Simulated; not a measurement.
Input (PBE/def2-TZVPD):

Input:
```yaml
crystal:
  periodic: [false, false, false]
  atoms:
    - {symbol: B, position_ang: [-0.63828070, 0.19445736, 0.00069969]}
    - {symbol: N, position_ang: [0.63078365, -0.32099861, -0.00354644]}
    - {symbol: H, position_ang: [-1.61807449, -0.55359993, -0.02141969]}
    - {symbol: H, position_ang: [-0.93312821, 1.40011256, 0.02575142]}
    - {symbol: H, position_ang: [1.32712062, 0.42819083, 0.01699493]}
basis:
  gaussian:
    orbitals: def2-TZVPD
hamiltonian:
  xc: {name: PBE}
total_charge: -1
output: {forces: true}
```

End of the output:

```
mean field evaluation 1: about -2211.6853 eV, gradient 2.3e1 eV
mean field evaluation 2: about -2205.6380 eV, gradient 5.4e1 eV
mean field evaluation 4: about -2213.2738 eV, gradient 3.5e0 eV
mean field evaluation 8: about -2213.2985 eV, gradient 4.4e-2 eV
mean field evaluation 16: about -2213.2985 eV, gradient 6.1e-5 eV
mean field -2213.29854102 eV, -81.3372211547 hartree, gradient 6.1e-5 eV, S^2 0.000000; 0 other end points of the search recorded, 0 dependent functions left out
the calculation of the forces begins
reference -2213.29858976 eV, -81.3372229459 hartree; 8, 8 occupied and 93, 93 virtual orbitals, 497 factors
Total energy: -2213.29858976 eV, -81.3372229459 hartree
Atom 0 at    -0.638281     0.194457     0.000700 Å, force    -0.295972     0.056723    -0.000417 eV/Å
Atom 1 at     0.630784    -0.320999    -0.003546 Å, force     0.232227    -0.373059    -0.006954 eV/Å
Atom 2 at    -1.618074    -0.553600    -0.021420 Å, force    -0.152455    -0.127425    -0.003686 eV/Å
Atom 3 at    -0.933128     1.400113     0.025751 Å, force    -0.018860     0.219904     0.004767 eV/Å
Atom 4 at     1.327121     0.428191     0.016995 Å, force     0.235059     0.223857     0.006290 eV/Å
Dipole moment:     0.166755     0.224756     0.005924 e Å
```
